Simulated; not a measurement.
Results of a calculation; reference values are marked as such.
The nuclear charge of neutral mendelevium is varied continuously with 101 electrons held in [Rn] 5f13 7s2. Code: a radial shooting solver on a logarithmic mesh with Libxc functionals. Model: scalar-relativistic Kohn-Sham, PBE, spin-polarised, spherical densities, finite nucleus; open shells are filled with parallel spins first (spin-orbit coupling, left out, can overturn this in heavy ions); Fermi nuclear charge, rms radius 5.89 fm (estimated from 0.836 A^(1/3) + 0.57 fm). By the Hellmann-Feynman theorem dE/dZ = E(electron-nucleus)/Z, the electronic potential at the nucleus (averaged over a nucleus of fixed radius). The scalar-relativistic energy here is not variational (the density holds large components alone), so the two differ by a part that grows with Z.

[
 {"Z": "100.8", "E (hartree)": "-35423.9045", "E(electron-nucleus)/Z (hartree)": "-906.427", "HOMO": "5f", "e(HOMO) (eV)": "-2.808", "<r> HOMO (bohr)": "1.114"},
 {"Z": "100.9", "E (hartree)": "-35516.0750", "E(electron-nucleus)/Z (hartree)": "-908.075", "HOMO": "7s", "e(HOMO) (eV)": "-3.438", "<r> HOMO (bohr)": "3.911"},
 {"Z": "101", "E (hartree)": "-35608.4165", "E(electron-nucleus)/Z (hartree)": "-909.724", "HOMO": "7s", "e(HOMO) (eV)": "-4.055", "<r> HOMO (bohr)": "3.824"},
 {"Z": "101.1", "E (hartree)": "-35700.9292", "E(electron-nucleus)/Z (hartree)": "-911.375", "HOMO": "7s", "e(HOMO) (eV)": "-4.694", "<r> HOMO (bohr)": "3.744"},
 {"Z": "101.2", "E (hartree)": "-35793.6133", "E(electron-nucleus)/Z (hartree)": "-913.028", "HOMO": "7s", "e(HOMO) (eV)": "-5.354", "<r> HOMO (bohr)": "3.670"},
 {"Z": "101.3", "E (hartree)": "-35886.4690", "E(electron-nucleus)/Z (hartree)": "-914.683", "HOMO": "7s", "e(HOMO) (eV)": "-6.034", "<r> HOMO (bohr)": "3.602"},
 {"Z": "101.4", "E (hartree)": "-35979.4965", "E(electron-nucleus)/Z (hartree)": "-916.339", "HOMO": "7s", "e(HOMO) (eV)": "-6.732", "<r> HOMO (bohr)": "3.538"},
 {"Z": "101.5", "E (hartree)": "-36072.6960", "E(electron-nucleus)/Z (hartree)": "-917.998", "HOMO": "7s", "e(HOMO) (eV)": "-7.449", "<r> HOMO (bohr)": "3.478"},
 {"Z": "101.6", "E (hartree)": "-36166.0679", "E(electron-nucleus)/Z (hartree)": "-919.659", "HOMO": "7s", "e(HOMO) (eV)": "-8.183", "<r> HOMO (bohr)": "3.422"},
 {"Z": "101.7", "E (hartree)": "-36259.6122", "E(electron-nucleus)/Z (hartree)": "-921.322", "HOMO": "7s", "e(HOMO) (eV)": "-8.933", "<r> HOMO (bohr)": "3.369"},
 {"Z": "101.8", "E (hartree)": "-36353.3294", "E(electron-nucleus)/Z (hartree)": "-922.987", "HOMO": "7s", "e(HOMO) (eV)": "-9.700", "<r> HOMO (bohr)": "3.318"},
 {"Z": "101.9", "E (hartree)": "-36447.2195", "E(electron-nucleus)/Z (hartree)": "-924.654", "HOMO": "7s", "e(HOMO) (eV)": "-10.482", "<r> HOMO (bohr)": "3.271"},
 {"Z": "102", "E (hartree)": "-36541.2830", "E(electron-nucleus)/Z (hartree)": "-926.324", "HOMO": "7s", "e(HOMO) (eV)": "-11.280", "<r> HOMO (bohr)": "3.226"}
]

The central difference of E at Z = 101 is -924.271 hartree, to compare with the third column; the second derivative is -17.1 hartree.

Timing: 13 timed runs behind this needed 0.45 to 0.5 s of wall time each (median 0.47 s), on one thread (processor not recorded).
